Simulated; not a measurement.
Results of a calculation; reference values are marked as such.
No, 102 electrons, occupied as [Rn] 5f14 7s2.

Level of theory: scalar-relativistic Kohn-Sham, PBE, spin-unpolarised, spherical densities, finite nucleus; Fermi nuclear charge, rms radius 5.9 fm (estimated from 0.836 A^(1/3) + 0.57 fm); hard spherical wall at 3.5 bohr (a radial shooting solver on a logarithmic mesh with Libxc functionals).

Energy parts (eV):
total: -994311.29
kinetic: 1228939.13
electron-nucleus: -2573705.08
Hartree: 366024.95
exchange-correlation: -15570.29

Orbitals (lengths in bohr, moments of r in powers of bohr; r(max) is where P^2 peaks):
| orbital | occ. | eigenvalue (eV) | <r^4> | r(max) |
|---|---|---|---|---|
| 1s | 2 | -149926.3 | 1.106e-07 | 0.006634 |
| 2s | 2 | -29201.06 | 0.00001432 | 0.04084 |
| 2p | 6 | -23244.62 | 0.00001473 | 0.03612 |
| 3s | 2 | -7595.782 | 0.0005037 | 0.1166 |
| 3p | 6 | -5979.854 | 0.0006587 | 0.1221 |
| 3d | 10 | -4796.211 | 0.0005177 | 0.1004 |
| 4s | 2 | -2034.830 | 0.009679 | 0.2585 |
| 4p | 6 | -1509.375 | 0.01430 | 0.2815 |
| 4d | 10 | -1058.222 | 0.01751 | 0.2840 |
| 4f | 14 | -607.8770 | 0.01737 | 0.2421 |
| 5s | 2 | -460.8012 | 0.1544 | 0.5236 |
| 5p | 6 | -291.3677 | 0.2668 | 0.5885 |
| 5d | 10 | -135.5943 | 0.5124 | 0.6545 |
| 5f | 14 | 4.7227 | 3.473 | 0.7865 |
| 6s | 2 | -53.4653 | 3.952 | 1.099 |
| 6p | 6 | -16.0519 | 10.01 | 1.362 |
| 6d | 0 | 14.4748 | 22.50 | 1.928 |
| 6f | 0 | 43.3464 | 34.61 | 2.442 |
| 7s | 2 | 16.5507 | 33.13 | 2.360 |
| 7p | 0 | 34.8873 | 36.60 | 2.571 |

The highest occupied level is 7s at 16.551 eV. The configuration is held as typed, so some empty levels lie below it. The density falls to 0.001 e/bohr^3 at r = 3.31 bohr. Summed over all electrons, <r^2> = 61.05 bohr^2, which gives a Langevin (diamagnetic) susceptibility term of -48.4 x 10^-6 cm^3/mol. The electron density at the nucleus is 1.637e+07 e/bohr^3 (large components only).

Run time: the run behind this took 0.16 s on one thread (processor not recorded).
